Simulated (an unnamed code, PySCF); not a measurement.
C4H12Al2Br2, neutral, multiplicity 1. Atoms are numbered in the order given.

```xyz
20

Al     0.0000     1.7267    -0.0070
Al     0.0000    -1.7267    -0.0070
Br    -1.8169     0.0000     0.0113
C      0.0000     2.5994     1.7456
H      0.8948     3.2464     1.8668
H      0.0000     1.8645     2.5760
H     -0.8948     3.2464     1.8668
C      0.0000     2.5617    -1.7779
H      0.8948     3.2059    -1.9132
H     -0.8948     3.2059    -1.9132
H      0.0000     1.8092    -2.5924
Br     1.8169     0.0000     0.0113
C      0.0000    -2.5994     1.7456
H      0.8948    -3.2464     1.8668
H     -0.8948    -3.2464     1.8668
H      0.0000    -1.8645     2.5760
C      0.0000    -2.5617    -1.7779
H      0.8948    -3.2059    -1.9132
H      0.0000    -1.8092    -2.5924
H     -0.8948    -3.2059    -1.9132
```

Geometry: PBE-D3(BJ)/def2-SVP. The isomer is the one that the SMILES or the coordinates give; other isomers of the formula were not compared.

Vertical ionisation energy (IE) and electron affinity (EA) in eV. Rows of orbital energies are one-electron estimates. Where ΔSCF, EOM or ADC give a negative EA the extra electron is unbound and the value depends on the basis.

```tsv
level	IE	EA
−ε(HOMO), −ε(LUMO), CAM-B3LYP/def2-SVP (PySCF)	8.91	-1.28
−ε(HOMO), −ε(LUMO), PBE/def2-SVP (PySCF)	6.30	0.55
ΔSCF, PBE0/def2-SVPD (unnamed code), final states of multiplicity 2 and 2	9.13	-0.59
ΔSCF, PBE/def2-SVPD (unnamed code), final states of multiplicity 2 and 2	…	…
```

**Question.** Complete the blanks. (Estimate from the structure and the level; the computed values follow.)

**Answer.** 
- ΔSCF, PBE/def2-SVPD (unnamed code), final states of multiplicity 2 and 2, IE: 8.54
- ΔSCF, PBE/def2-SVPD (unnamed code), final states of multiplicity 2 and 2, EA: -0.39

**Question.** What vertical singlet–triplet gap does ΔSCF give with PBE/def2-SVPD (unnamed code)? (The exact figures need the calculation; the answer reports its results.)

**Answer.** 5.51 eV (triplet above singlet where positive).
